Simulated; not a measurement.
The numbers below are computed, except where a source is named.
Initial-state core-level shifts of the fermium ion Fm+ when its valence configuration changes from [Rn] 5f12 7s1. Level of theory: scalar-relativistic Kohn-Sham, r2SCAN, spin-polarised, spherical densities, finite nucleus; open shells are filled with parallel spins first (spin-orbit coupling, left out, can overturn this in heavy ions); meta-GGA in the generalised Kohn-Sham scheme; Fermi nuclear charge, rms radius 5.89 fm (estimated from 0.836 A^(1/3) + 0.57 fm) (a radial shooting solver on a logarithmic mesh with Libxc functionals). Shifts are changes of the shell-averaged eigenvalues in eV (positive: less bound); the change of the density at the nucleus, which sets a Mossbauer isomer shift, is in e/bohr^3, on a base of 1.368e+07.

| valence | 3s | 3d | 4f | 5d | density at nucleus |
|---|---|---|---|---|---|
| 5f11.5 7s1 7p0.5 | -4.443 | -4.442 | -4.449 | -4.258 | +101 |
| 5f11 7s1.5 7p0.5 | -8.376 | -8.376 | -8.379 | -7.940 | +413 |
| 5f11 7s2 | -7.551 | -7.551 | -7.553 | -7.112 | +603 |
| 5f11 7s1 7p1 | -9.051 | -9.051 | -9.055 | -8.620 | +224 |
| 5f12 6d0.5 7s0.5 | +0.451 | +0.453 | +0.452 | +0.480 | -162 |
| 5f10 7s1 7p2 | -18.713 | -18.714 | -18.688 | -17.598 | +504 |
| 5f11.5 7s1.5 | -3.698 | -3.698 | -3.703 | -3.506 | +279 |
| 5f9 7s1 7p3 | -28.918 | -28.919 | -28.824 | -26.857 | +812 |
| 5f12.5 7s0.5 | +3.303 | +3.303 | +3.315 | +3.168 | -244 |

Cost: 10 timed runs behind this took 0.42 to 0.46 s of wall time each (median 0.44 s), on one thread (processor not recorded).
